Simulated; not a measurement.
Te XXVII, 26 electrons, occupied as [Ar] 3d8. Calculated with a radial shooting solver on a logarithmic mesh with Libxc functionals: Dirac Kohn-Sham, PBE, spin-unpolarised, spherical densities, finite nucleus; open shells are shared between the two j in proportion to 2j + 1; Fermi nuclear charge, rms radius 4.7423 fm.

X-ray form factor f0, the Fourier transform of the density (f0(0) = 26):

| sin(theta)/lambda (1/angstrom) | f0 (electrons) |
|---|---|
| 0.05 | 25.968 |
| 0.1 | 25.873 |
| 0.15 | 25.716 |
| 0.2 | 25.498 |
| 0.25 | 25.222 |
| 0.3 | 24.890 |
| 0.4 | 24.072 |
| 0.5 | 23.076 |
| 0.6 | 21.939 |
| 0.8 | 19.396 |
| 1 | 16.743 |
| 1.25 | 13.649 |
| 1.5 | 11.071 |
| 2 | 7.692 |

The calculation behind this took 0.07 s (wall time) on one thread of Arm Neoverse V2. The host was shared, so the time is rough.
